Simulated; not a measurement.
# A basis-limit estimate, worked out

An elementary step of C2H8OSi, singlet (C₂H₈OSi (CC[SiH2]O) → SiH₄O ([OH][SiH3]) + C₂H₄ (C=C); bonds formed: Si1–H4; bonds broken: Si1–C2, C3–H4). “Start” is the structure reached by relaxing down from the saddle towards the reactants; PBE0-D4/def2-TZVP structures. The saddle:

```json
{"atom": "Si1", "x (Å)": "0.4418", "y (Å)": "0.7459", "z (Å)": "-0.3361"}
{"atom": "C2", "x (Å)": "-0.0044", "y (Å)": "-1.3577", "z (Å)": "0.0379"}
{"atom": "C3", "x (Å)": "-1.1525", "y (Å)": "-0.7207", "z (Å)": "0.5172"}
{"atom": "H4", "x (Å)": "-1.0055", "y (Å)": "0.8669", "z (Å)": "0.3299"}
{"atom": "H5", "x (Å)": "-0.1576", "y (Å)": "0.4524", "z (Å)": "-1.6574"}
{"atom": "H6", "x (Å)": "1.0531", "y (Å)": "0.6463", "z (Å)": "1.0204"}
{"atom": "O7", "x (Å)": "1.4455", "y (Å)": "1.9355", "z (Å)": "-0.9404"}
{"atom": "H8", "x (Å)": "0.7250", "y (Å)": "-1.7312", "z (Å)": "0.7436"}
{"atom": "H9", "x (Å)": "-0.0390", "y (Å)": "-1.8556", "z (Å)": "-0.9215"}
{"atom": "H10", "x (Å)": "-2.0591", "y (Å)": "-0.7128", "z (Å)": "-0.0777"}
{"atom": "H11", "x (Å)": "-1.2960", "y (Å)": "-0.5874", "z (Å)": "1.5838"}
{"atom": "H12", "x (Å)": "2.0488", "y (Å)": "2.3183", "z (Å)": "-0.2999"}
```

Computed with an electronic-structure code (basis: def2-TZVPP and def2-QZVPP); correlated methods freeze the cores.

Energies in eV:

| quantity | saddle | start |
| --- | --- | --- |
| Hartree–Fock, triple zeta (X = 3) | -12086.67775 | -12090.57465 |
| Hartree–Fock, quadruple zeta (X = 4) | -12087.13526 | -12091.03712 |
| MP2 correlation, X = 3 | -20.46547 | -19.72656 |
| MP2 correlation, X = 4 | -21.87233 | -21.13226 |
| CCSD(T) correlation, X = 3 | -22.42286 | -21.67691 |

(1) Work out the barrier at the basis limit: extrapolate Hartree–Fock as E(X) = E∞ + A exp(−7.88 √X) and the MP2 correlation as E(X) = E∞ + B X^−2.97 (the exponents that Neese and Valeev fitted for def2-TZVPP and QZVPP), then add CCSD(T) − MP2 in triple zeta.

The T1 diagnostic stays at or below 0.016.

## Answers

(1) Each step is linear, so take the differences first (saddle − start): Hartree–Fock 3.89690 (X = 3) and 3.90186 (X = 4); MP2 correlation -0.73891 and -0.74007; CCSD(T) correlation -0.74595.
Two points give E∞ = E(4) + w [E(4) − E(3)], with w = 1/(exp(7.88 (2 − √3)) − 1) = 0.1377 for Hartree–Fock and w = 1/((4/3)^2.97 − 1) = 0.7407 for the correlation.
Hartree–Fock: 3.90186 + 0.1377 × 0.00496 = 3.9025 eV.
MP2 correlation: -0.74007 + 0.7407 × (-0.00116) = -0.7409 eV.
CCSD(T) − MP2: -0.74595 − (-0.73891) = -0.0070 eV.
Sum: 3.9025 + (-0.7409) + (-0.0070) = 3.1546 eV, or 72.75 kcal/mol. Plain CCSD(T) in triple zeta gives 3.1509 eV, so the larger basis shifts the result by 0.0037 eV.

Labels in which every atom is bracketed show which atoms are joined, not bond orders.

For scale, one of the runs: CCSD(T)/def2-TZVPP, 247 basis functions, launched by `dft run in.yaml --threads 4 --pin off --events-out ev --progress --plain --max-ram 9574MiB`. The run took 120 s on 4 CPU threads of an Arm Neoverse V1 (shared host), with 5.1 GiB of host memory at its peak.
